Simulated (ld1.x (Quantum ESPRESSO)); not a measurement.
# Plane-wave convergence, TM potential for Ra

Ra, norm-conserving Troullier–Martins (Kleinman–Bylander form), made with ld1.x (Quantum ESPRESSO) 7.5 (PBE, fully relativistic). Core [Xe] 4f14 5d10, reference 6s2 6p6 6d0 7s2 7p0. Waves: 6s (bound): rc 3.00 bohr; 6p (bound): rc 2.20 bohr; 6d (bound, empty): rc 4.20 bohr. Local part: the d channel. Core correction: Bessel-smoothed model core inside 1.70 bohr.

Open shells are filled in proportion to 2j + 1 (rel_dist='average').

Occupied shells without a wave of their own: 7s. They enter only through the test configuration that unscreens the potential, and ld1.x also counts them in the model core charge.

The pseudo-atom Hamiltonian at the reference potential is diagonalised in spherical Bessel functions j_l(qr) that vanish at 20 bohr, with q² up to the cutoff. All-electron valence levels (Ry): 6s -2.5531, 7s -0.2411, 6p1/2 -1.5224, 7p1/2 -0.0950, 6p3/2 -1.1091, 7p3/2 -0.0675, 6d3/2 -0.1066, 6d5/2 -0.0895.

Question: How do the lowest levels (Ry) of each channel move with the cutoff, and are there ghosts?

Answer:

```
cutoff (Ry)     s #1     s #2  p1/2 #1  p1/2 #2  p1/2 #3  p3/2 #1  p3/2 #2  d3/2 #1  d5/2 #1  d5/2 #2    f #1  Σ f·Δε (mRy)
          8  -2.5460  -0.2866  -1.4822  -0.0933   0.0444  -1.0669  -0.0670  -0.0958  -0.0958   0.0483  0.0831         263.4
         12  -2.5524  -0.2867  -1.4917  -0.0937   0.0443  -1.0881  -0.0677  -0.0958  -0.0958   0.0483  0.0831         146.8
         15  -2.5524  -0.2867  -1.5090  -0.0945   0.0440  -1.1028  -0.0683  -0.0959  -0.0959   0.0483  0.0831          53.5
         21  -2.5530  -0.2867  -1.5201  -0.0950   0.0438  -1.1072  -0.0685  -0.0959  -0.0959   0.0483  0.0831          12.4
         25  -2.5531  -0.2867  -1.5209  -0.0951   0.0438  -1.1073  -0.0685  -0.0959  -0.0959   0.0483  0.0831          10.2
         35  -2.5531  -0.2867  -1.5218  -0.0951   0.0438  -1.1088  -0.0686  -0.0959  -0.0959   0.0483  0.0831           2.4
         40  -2.5531  -0.2867  -1.5221  -0.0951   0.0437  -1.1090  -0.0686  -0.0959  -0.0959   0.0483  0.0831           1.0
         50  -2.5531  -0.2867  -1.5223  -0.0951   0.0437  -1.1090  -0.0686  -0.0959  -0.0959   0.0483  0.0831           0.3
        400  -2.5531  -0.2867  -1.5224  -0.0951   0.0437  -1.1091  -0.0686  -0.0959  -0.0959   0.0483  0.0831           0.0
```

Result: no extra level below or beside the all-electron valence levels (s, p1/2, p3/2, d3/2, d5/2, f tested); 10 mRy is reached at 30 Ry and 1 mRy at 40 Ry.

The potential misses its own reference levels by up to 0.6 eV. ld1.x takes every shell without a wave as core, so the model core holds the 7s electrons as well and exchange and correlation see them twice. This cancels in the reference configuration, but the file is broken for other ones, and its errors say nothing about a proper core correction. Its largest configuration-test error is -2856 meV.

Time and hardware: the run behind this took 3.3 s of wall time on one thread (processor not recorded).
